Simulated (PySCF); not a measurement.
## SMILES [O+]#[C-]->[Os+2]1234(<-[C-]#[O+])(<-[C-]#[S+])<-[cH]5[cH]->1[cH]->2[cH-]->3[cH]->45, [C8H5O2OsS]+: shieldings with and without spin–orbit coupling

Geometry (Å), atoms numbered from 1 in this order:
```xyz
17

Os    0.0152    0.1178   -0.6262
C     0.7345   -1.1387    1.1283
C    -0.6937   -1.1539    1.1279
C    -1.1604    0.1762    1.3233
C    -0.0077    1.0240    1.4860
C     1.1490    0.2160    1.3696
H     1.3874   -2.0057    1.0363
H    -1.3224   -2.0332    0.9844
H    -2.2021    0.4871    1.3965
H    -0.0240    2.0958    1.6836
H     2.1797    0.5627    1.4503
C     1.5935    0.3037   -1.7101
O     2.5535    0.4067   -2.3061
C    -0.8107    1.6081   -1.5181
O    -1.3179    2.5025   -1.9982
C    -0.7358   -1.0793   -1.9046
S    -1.3665   -2.0903   -2.8626
```

Total charge +1.

Level of theory for the GIAO shieldings: PBE0/pcSseg-1 (x2c-TZVPall-2c with s functions decontracted on Os), isolated molecule, finite nuclei, structure from PBE0-D3(BJ)/def2-SVP (PySCF 2.14 with density-fitted X2C routines).

Equivalent atoms are averaged.

Isotropic shieldings, scalar-relativistic X2C:
```
           atoms  σ (ppm)
             Os1     3842
         O13/O15    -91.1
  C2/C3/C4/C5/C6     89.1
         C12/C14    -24.9
             C16   -120.8
H7/H8/H9/H10/H11    25.50
```

Task: Give the shieldings of the two-component calculation and the changes.

Result: 
```
           atoms  place against the nearest atom past Zn  spin change  σ, full (ppm)
             Os1                                  itself        +3936           7778
         O13/O15                            2 bonds away         -0.1          -91.2
  C2/C3/C4/C5/C6                                  bonded         +1.1           90.2
         C12/C14                                  bonded        +31.7            6.8
             C16                                  bonded        +41.3          -79.5
H7/H8/H9/H10/H11                            2 bonds away        -0.37          25.13
```

Spin change: spin–orbit X2C less spin-free X2C; at a heavy nucleus it also holds the spin-dependent field terms, which shield all compounds of the element alike (a few ppm at F already). Among H and C the largest spin change is at C16 (bonded): shielded by 41.3 ppm, so its chemical shift falls against a spin-free estimate.

Task: How much does spin–orbit coupling lower the total energy, and what happens to the HOMO–LUMO gap?

Result: With screened-nuclear spin–orbit coupling the energy falls by 389.8 eV, nearly all of it in the cores of the heavy atoms; the gap goes from 5.65 to 5.56 eV.

Timing: of two timed runs behind this (inputs of 17 atoms), the shorter needed 9 min of wall time and the longer 39 min, on one thread of Arm Neoverse N1. The hosts were shared, so the times are rough.
